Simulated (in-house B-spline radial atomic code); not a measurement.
How numerical settings move a run on Rn+, [Xe] 4f14 5d10 6s2 6p5. Computed with a B-spline radial code for spherical atoms: Dirac-Hartree-Fock, average of configuration, Fermi nucleus of rms radius 5.6915 fm.

Command:
```bash
python run_scf.py task.json out
```
Settings of the sound reference run:
```
Z                86
electrons        85
configuration    [Xe] 4f14 5d10 6s2 6p5
hamiltonian      dirac
method           hf
spin_polarised   False
nucleus          fermi
rms_radius       5.6915
mass_number      222
atomic_mass      222.0176
speed_of_light   137.036
knot_spacing     0.22
spline_order     8
gauss_points     12
box_radius       35.29
max_iterations   70
damping          0.5
damped_steps     3
diis_vectors     10
tolerance        1e-08
start            Thomas-Fermi
```

Time taken, with all properties: 1.3 s on 1 thread of Intel(R) Xeon(R) 6975P-C (shared host).

It converges in 10 iterations to -23601.463713 hartree, with 6p3/2 at -18.8725 eV. The other runs change the listed settings, some to values that make no sense; their results aren't properties of the atom or ion. Radii are in bohr (the nuclear one in fm), a minus after a letter asks for a j subshell, and «unchanged» means within 1e-8 hartree. The run stops when the residual is below 10 × tolerance × max(1, Z/10), or a noise floor if that is larger, and the energy moves by less than 1e-8 × √|E| hartree; so very loose and very tight tolerances often act alike.

```tsv
changed settings	outcome
diis_vectors = 0	converged in 21 iterations, energy unchanged, 6p3/2 level -7.0e-06 eV
gauss_points = 3	converged in 10 iterations, energy +1.00e-02 hartree from the reference, 6p3/2 level -2.3e-05 eV
first_knot = 1.16e-05, max_iterations = 60, damping = 0, tolerance = 1e-06	converged in 8 iterations, energy +7.09e-07 hartree from the reference, 6p3/2 level +9.9e-06 eV
diis_vectors = 2	converged in 11 iterations, energy unchanged, 6p3/2 level +1.1e-06 eV
gauss_points = 6	converged in 10 iterations, energy +5.00e-08 hartree from the reference
knot_spacing = 0.75, max_iterations = 8, tolerance = 0.01	converged in 7 iterations, energy +5.46e+01 hartree from the reference, 6p3/2 level +6.6e-01 eV (the program warns: 6p3/2 reaches the box edge; 4p3/2 reaches the box edge)
damping = 0	converged in 9 iterations, energy unchanged
diis_vectors = 1	converged in 31 iterations, energy unchanged, 6p3/2 level +4.9e-06 eV
first_knot = 0.000116, max_iterations = 100, diis_vectors = 1, start = bare nucleus	converged in 51 iterations, energy -9.38e-06 hartree from the reference, 6p3/2 level -8.7e-06 eV
gauss_points = 4	converged in 10 iterations, energy +3.39e-05 hartree from the reference, 6p3/2 level +8.7e-07 eV
gauss_points = 5	converged in 10 iterations, energy -1.37e-06 hartree from the reference
method = tpss,tpss	stopped with error: meta-GGAs are not served with the Dirac Hamiltonian
electrons = 86, configuration = [Xe] 4f14 5d10 6s2 6p5 7p-1, max_iterations = 60	converged in 10 iterations to -23601.5473 hartree, a different physical problem (warning: 7p1/2 reaches the box edge)
```

Q: What happens with damping = 0.8?

A: Converged in 10 iterations, energy unchanged.

Q: What happens with electrons = 87, configuration = [Xe] 4f14 5d10 6s2 6p7, max_iterations = 50?

A: Stopped with error: shell 6p holds at most 6 electrons.

Q: What happens with damping = 0.95?

A: Converged in 10 iterations, energy unchanged, 6p3/2 level +5.6e-07 eV.

Q: What happens with knot_spacing = 0.75, first_knot = 0.00116, max_iterations = 75, damped_steps = 1, tolerance = 1e-10?

A: Converged in 10 iterations, energy +4.72e+01 hartree from the reference, 6p3/2 level -2.7e-01 eV (the program warns: 4s1/2 reaches the box edge; 4p1/2 reaches the box edge).
